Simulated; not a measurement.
Reactions of `N=[C](N)[InH2]`.

Computed with an electronic-structure code on PBE0-D4/def2-TZVP structures; ΔE is electronic, products minus reactants. CCSD(T)/CBS is the MP2 limit (def2-TZVPP, def2-QZVPP) plus CCSD(T) − MP2 in def2-TZVPP, frozen cores. This one scheme is used for every species, atoms too. DFT in def2-TZVPP. B3LYP here is the variant with VWN-RPA as its local correlation; programs differ in this. No spin–orbit coupling; open shells (•) take unrestricted orbitals. Spin–orbit coupling would lower the free atoms: a little for C; strongly for In. Elements past krypton have def2 core potentials. Bonds to Br, Ge, In, Sb are less sure, by a few kJ/mol each and by 10 to 20 or more in all where they break to atoms, as the def2 sets lack core-valence functions. Scalar relativity is left out up to krypton. One conformer a species, not always the lowest.

```
                                                                           reaction  HF/CBS(def2) (eV)  PBE-D4 (eV)  B3LYP-D4 (eV)  r2SCAN-D4 (eV)
                    `N=[C](N)[InH2]` + `C[SiH2]Br` → `[Br][InH2]` + `C[SiH2]C(=N)N`              -0.76        -0.58          -0.64           -0.63
`N=[C](N)[InH2]` + `[CH3][Sb]([NH2])[SiH3]` → `[NH2][Sb]([SiH3])[InH2]` + `CC(=N)N`              -1.05        -1.07          -1.03           -1.11
                  `N=[C](N)[InH2]` + `C[O][GeH3]` → `C[O][InH2]` + `N=[C](N)[GeH3]`               0.03        -0.14          -0.10           -0.12
                            `N=[C](N)[InH2]` + silanol → `N=C(N)O[SiH3]` + `[InH3]`              -0.19         0.05           0.01           -0.03
                          `N=[C](N)[InH2]` + `NB(O)F` → `O[B](F)[InH2]` + `N=C(N)N`               1.11         1.02           1.12            1.08
                      `N=[C](N)[InH2]` + `COC(=N)O` → `N=C(O)[O][InH2]` + `CC(=N)N`              -1.53        -1.31          -1.37           -1.42
                                          `N=[C](N)[InH2]` → C• + 5 H• + In• + 2 N•              18.94        30.50          29.63           29.43
                                     `N=[C](N)[InH2]` + HCl → `N=C(N)Cl` + `[InH3]`               0.09         0.09           0.12            0.05
                            `N=[C](N)[InH2]` + `OBOBF` → `FB[O][InH2]` + `N=C(N)BO`               0.34         0.23           0.27            0.20
```

(1) Give the CCSD(T)/CBS values in the same order. (An estimate is asked.)

Largest T1 diagnostic: 0.017, for `C[O][InH2]`.

Answers

(1) Computed: -0.58, -1.12, -0.12, 0.14, 1.16, -1.46, 29.49, 0.26, 0.17 eV.

Wall-clock times of runs on species here (2 to 13 atoms): PBE-D4/def2-TZVPP single point (23 runs), 0.25 to 11 s each on 2 to 4 threads, plus one NVIDIA H100 GPU for one of the runs; r2SCAN-D4/def2-TZVPP single point (23 runs), 0.6 to 12 s each on 2 to 4 threads, plus one NVIDIA H100 GPU for one of the runs; PBE0-D4/def2-TZVP relaxation (23 runs), 0.65 s to 2 min each on 2 to 4 threads, plus one NVIDIA H100 GPU for 3 of the runs; PBE0-D4/def2-TZVP vibrational analysis (19 runs), 1.5 s to 3.1 min each on 2 to 4 threads, plus one NVIDIA H100 GPU for 2 of the runs. They ran on various AMD EPYC, Arm Neoverse and Intel Xeon processors (where recorded). Some hosts and some GPUs were shared, so the times are rough. The program was a development build.
